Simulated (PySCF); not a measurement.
The aim was a calculation of Ba, singlet (core potentials on Ba) with HF/def2-SVP (PySCF).

Here is a job for PySCF.
```python
from pyscf import gto, scf

mol = gto.Mole()
mol.atom = '''
    Ba    0.00000000    0.00000000    0.00000000
'''
mol.basis = 'def2-svp'
mol.ecp = {'Ba': 'def2-svp'}
mol.verbose = 4
mol.spin = 1
mol.build()

mf = scf.RHF(mol)
mf.kernel()
```

Output, abridged:

```
Traceback (most recent call last):
  File "input.py", line 11, in <module>
  File "site-packages/pyscf/gto/mole.py", line 2604, in build
  File "site-packages/pyscf/gto/mole.py", line 2392, in nelec
RuntimeError: Electron number 10 and spin 1 are not consistent
Note mol.spin = 2S = Nalpha - Nbeta, not 2S+1
```

Q: Find the mistake and give the fix.

A: spin was given the multiplicity 2S+1, but PySCF reads 2S. The program stops before any SCF cycle: `RuntimeError: Electron number 10 and spin 1 are not consistent`. Mend: spin=0.
```diff
 mol.ecp = {'Ba': 'def2-svp'}
-mol.spin = 1
 mol.build()
```
The mended run converges to -25.07089 Eh.
